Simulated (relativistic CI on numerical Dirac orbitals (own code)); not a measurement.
**Calculated levels, Og XLVII**

Method of calculation: Dirac-Coulomb-Breit CI, KLI orbitals optimised for each configuration, model QED (radiative potential, 1s self-energy scaled to tabulated hydrogen-like ionisation energies up to Z = 110 and extrapolated), unscaled Slater integrals (own radial code, finite nucleus).

Configurations in the expansion (outside the closed core [Kr] 4d10 4f14): 5s2 5p6 5d4, 5s2 5p6 5d3 5f, 5s2 5p5 5d5, 5s2 5p6 5d3 5g, 5s2 5p6 5d3 6s, 5s 5p6 5d5, 5s2 5p6 5d2 5f 6s, 5s2 5p6 5d3 6p, 5s 5p6 5d4 5f, 5s2 5p6 5d2 6s2, 5s2 5p6 5d 5f 6s2, 5s2 5p6 5d 5g 6s2, 5s2 5p6 5d 6s2 6p, 5p6 5d6, 5p5 5d7. Double excitations out of closed p, d and f shells are left out; levels of such configurations are missing from the list, as are those of other unlisted configurations, and high levels can miss mixing partners.

The lowest level is 5s2 5p6 5d4 3P_0, with 62 % of that term; Hund's rules for 5s2 5p6 5d4 give 5D with J = 0, of which the calculation keeps J, while another term leads.

```csv
No.,Configuration,Term,J,E (cm⁻¹),%,Lifetime (s),jj configuration (%)
1,5s2 5p6 5d4,3P,0,0,62,,5d3/2^4 (100)
2,5s2 5p6 5d4,5D,1,415201,53,6.14e-07,5d3/2^3 5d5/2 (100)
3,5s2 5p6 5d4,3F,4,455079,27,,5d3/2^3 5d5/2 (100)
4,5s2 5p6 5d4,5D,2,465142,23,9.50e-05,5d3/2^3 5d5/2 (99)
5,5s2 5p6 5d4,3F,3,473853,32,2.05e-02,5d3/2^3 5d5/2 (99)
6,5s2 5p6 5d4,5D,2,855579,61,3.76e-07,5d3/2^2 5d5/2^2 (99)
7,5s2 5p6 5d4,5D,0,857470,68,2.91e-07,5d3/2^2 5d5/2^2 (100)
8,5s2 5p6 5d4,3H,4,869707,41,6.11e-07,5d3/2^2 5d5/2^2 (100)
9,5s2 5p6 5d4,5D,3,873412,47,6.12e-07,5d3/2^2 5d5/2^2 (99)
10,5s2 5p6 5d4,3H,5,886954,65,1.28e-06,5d3/2^2 5d5/2^2 (100)
11,5s2 5p6 5d4,1I,6,898679,57,4.43e-04,5d3/2^2 5d5/2^2 (100)
12,5s2 5p6 5d4,3D,1,900683,47,6.99e-07,5d3/2^2 5d5/2^2 (99)
13,5s2 5p6 5d4,3F,3,908031,45,1.01e-06,5d3/2^2 5d5/2^2 (100)
14,5s2 5p6 5d4,3G,4,914577,50,3.16e-06,5d3/2^2 5d5/2^2 (100)
15,5s2 5p6 5d4,3F,2,917622,34,2.02e-06,5d3/2^2 5d5/2^2 (99)
16,5s2 5p6 5d4,3F,2,955786,55,6.36e-07,5d3/2^2 5d5/2^2 (99)
17,5s2 5p6 5d4,3F,4,971474,64,2.27e-06,5d3/2^2 5d5/2^2 (100)
18,5s2 5p6 5d4,1D,2,1011213,54,1.07e-05,5d3/2^2 5d5/2^2 (99)
19,5s2 5p6 5d4,1S,0,1064772,60,2.84e-06,5d3/2^2 5d5/2^2 (98)
20,5s2 5p6 5d4,5D,4,1312152,44,3.19e-07,5d3/2 5d5/2^3 (99)
21,5s2 5p6 5d4,5D,3,1314174,39,2.88e-07,5d3/2 5d5/2^3 (99)
22,5s2 5p6 5d4,3D,1,1328904,41,2.43e-07,5d3/2 5d5/2^3 (99)
23,5s2 5p6 5d4,3G,5,1337887,65,5.67e-07,5d3/2 5d5/2^3 (100)
24,5s2 5p6 5d4,3H,6,1341133,57,6.96e-07,5d3/2 5d5/2^3 (100)
25,5s2 5p6 5d4,3F,2,1358953,45,3.84e-07,5d3/2 5d5/2^3 (99)
26,5s2 5p6 5d4,3D,3,1365728,37,5.00e-07,5d3/2 5d5/2^3 (100)
27,5s2 5p6 5d4,1S,0,1385771,63,6.43e-07,5d3/2 5d5/2^3 (97)
28,5s2 5p6 5d4,3P,1,1407577,85,4.23e-07,5d3/2 5d5/2^3 (100)
29,5s2 5p6 5d4,3F,3,1410101,62,5.72e-07,5d3/2 5d5/2^3 (100)
30,5s2 5p6 5d4,1G,4,1412707,60,5.84e-07,5d3/2 5d5/2^3 (99)
```

Energies count from the lowest computed level; lifetimes are radiative, by E1, M1, E2, M2, E3 decay to levels of this space only; some are left blank where a channel outside the calculation adds to the decay or the decay crosses a small, uncertain gap. Filled j subshells are mostly left out of the jj labels.

The mean weight of the leading LS term, summed over parents, in these 30 levels is 51 %, and that of the leading jj configuration (from the same eigenvectors) 99 %, so jj coupling describes them better and the LS labels are nominal.

At this charge energies of transitions that change n are usually good to better than 1 %, and those within a shell (Δn = 0) to a few per cent.

LS names give the leading component of a level, which can be under half, so a name can repeat, a term be missing and a line seem to break the LS rules.

Run time: the calculation behind this needed 3 s of wall time on one thread of Intel Xeon Platinum 8259CL (Skylake/Cascade Lake). The host was shared with other jobs.
